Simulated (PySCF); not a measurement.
**Telling isomers of C₄H₉ClO₃Si apart by NMR**

PySCF calculation with GFN2-xTB geometry and PBE0/pcSseg-1 with gauge-including orbitals; averaged over atoms made equivalent by symmetry, fast rotation or ring inversion, gas phase, one computed conformer, non-relativistic.

Scale: ¹H (31.72 ppm), ¹³C (186.93 ppm) vs TMS (reference shieldings calculated alike). Where no couplings were computed, multiplicities follow the n + 1 count of equivalent neighbours, and m marks all less simple cases (inequivalent or close neighbours, rings, F or P nearby). Shifts are as computed. Against solution values, carbons near 30 ppm lie about +3 ppm off and those near 130 ppm about +5 ppm; carbons on Cl a further +6 ppm. Of 1211 compounds with measured shifts, 218 miss one by over three times the rms of a fit or turn the order of signals round; such compounds aren't used in these exercises. Carbons bonded to Cl come out too deshielded. OH and NH positions are gas-phase values without hydrogen bonding to other molecules.

(1) Tabulate the signals of `CCO[Si](O)(O)/C=C\Cl`, `CO[C@@H]1[C@@H](Cl)[C@H]1O[SiH2]O`, `CO[Si]1(Cl)COCOC1` and their relative energies.

(2) What is the quickest way to tell CO[C@@H]1[C@@H](Cl)[C@H]1O[SiH2]O from CO[Si]1(Cl)COCOC1?

(3) What is the quickest way to tell CCO[Si](O)(O)/C=C\Cl from CO[C@@H]1[C@@H](Cl)[C@H]1O[SiH2]O?

(4) What is the quickest way to tell CCO[Si](O)(O)/C=C\Cl from CO[Si]1(Cl)COCOC1?

## Answers

(1) 
```json
{"SMILES": "CCO[Si](O)(O)/C=C\\Cl", "carbon types": "2×CH 1×CH2 1×CH3", "δC": "147.5, 135.6, 60.9, 20.4", "δH": "6.82 (d, 1H), 5.96 (d, 1H), 3.96 (q, 2H), 2.35 (br s, 2H), 1.33 (t, 3H)", "E rel. (kcal/mol)": "0.0"}
{"SMILES": "CO[C@@H]1[C@@H](Cl)[C@H]1O[SiH2]O", "carbon types": "3×CH 1×CH3", "δC": "71.3, 59.8, 59.1, 44.0", "δH": "4.75 (m, 1H), 4.69 (m, 1H), 3.69 (m, 1H), 3.55 (s, 3H), 3.13 (m, 1H), 3.05 (m, 1H), 2.81 (br s, 1H)", "E rel. (kcal/mol)": "64.9"}
{"SMILES": "CO[Si]1(Cl)COCOC1", "carbon types": "3×CH2 1×CH3", "δC": "99.8, 68.2, 52.6", "δH": "5.11 (m, 1H), 4.44 (m, 1H), 4.20 (m, 2H), 3.95 (s, 3H), 3.63 (m, 2H)", "E rel. (kcal/mol)": "36.0"}
```

Energies are electronic energies at PBE0/pcSseg-1 on these geometries, without zero-point or thermal terms, each for the one conformer computed, which needn't be the lowest.

(2) Count the carbon signals: 4 against 3. The first has a three-membered-ring carbon (CH) at 71.3 ppm, the second an sp3 carbon bearing two oxygens (CH2) at 99.8 ppm.

(3) Both give the same number of carbon signals, but DEPT or the intensities differ. The first has an alkene CH at 147.5 ppm, the second a three-membered-ring carbon (CH) at 71.3 ppm. In the proton spectra the most deshielded non-exchanging signals are 6.82 (d, 1H) and 4.75 (m, 1H).

(4) Count the carbon signals: 4 against 3. The first has an alkene CH at 147.5 ppm, the second an sp3 carbon bearing two oxygens (CH2) at 99.8 ppm. In the proton spectra the most deshielded non-exchanging signals are 6.82 (d, 1H) and 5.11 (m, 1H).

Timing: 3 timed runs behind this (PBE0/pcSseg-1 NMR shielding; inputs of 18 atoms) took 38 to 66 s of wall time each, on one thread of various Arm Neoverse and Intel Xeon processors. The hosts were shared with other jobs, which can slow a run.
